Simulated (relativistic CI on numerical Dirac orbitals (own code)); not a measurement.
Inner-shell lines of Bk LXXX

Computed by Dirac-Coulomb-Breit CI, KLI orbitals optimised for each configuration, model QED, valence Slater integrals scaled by 0.85 (own radial code, finite nucleus).

Configurations in the expansion (outside the closed core 1s2 2s2 3s2 3p6): 2p6, 2p5 3d, 2p5 4s, 2p5 4d. Levels of other configurations are missing.

The table holds the strongest lines. The upper levels have an inner-shell vacancy. Auger decay, open to those above the ionisation limit, is not computed, and radiative decays to configurations outside the model are missing too. Absolute energies can be off by a few tenths of a per cent, and at this charge the scaling can make term splittings too narrow, so close lines can change order. LS names give the leading component, which can be well under half, for lower levels too. Brackets number the levels in order of energy.

```
   λ (Å)              Upper         Lower   A (s⁻¹)  gA (s⁻¹)
0.789654   2p5 3d 3P°_1 [4]  2p6 1S_0 [1]  5.58e+14  1.68e+15
0.773769   2p5 3d 1P°_1 [9]  2p6 1S_0 [1]  7.85e+15  2.35e+16
0.627037  2p5 4s 1P°_1 [11]  2p6 1S_0 [1]  1.99e+14  5.96e+14
0.602433  2p5 4d 3P°_1 [14]  2p6 1S_0 [1]  2.06e+14  6.17e+14
0.599039  2p5 4d 1P°_1 [19]  2p6 1S_0 [1]  2.43e+14  7.28e+14
0.597682  2p5 3d 3D°_1 [21]  2p6 1S_0 [1]  7.65e+15  2.30e+16
0.500153  2p5 4s 3P°_1 [25]  2p6 1S_0 [1]  5.37e+13  1.61e+14
0.484181  2p5 4d 3D°_1 [27]  2p6 1S_0 [1]  1.94e+15  5.83e+15
```

The calculation behind this took 0.2 s (wall time) on one thread (processor not recorded).
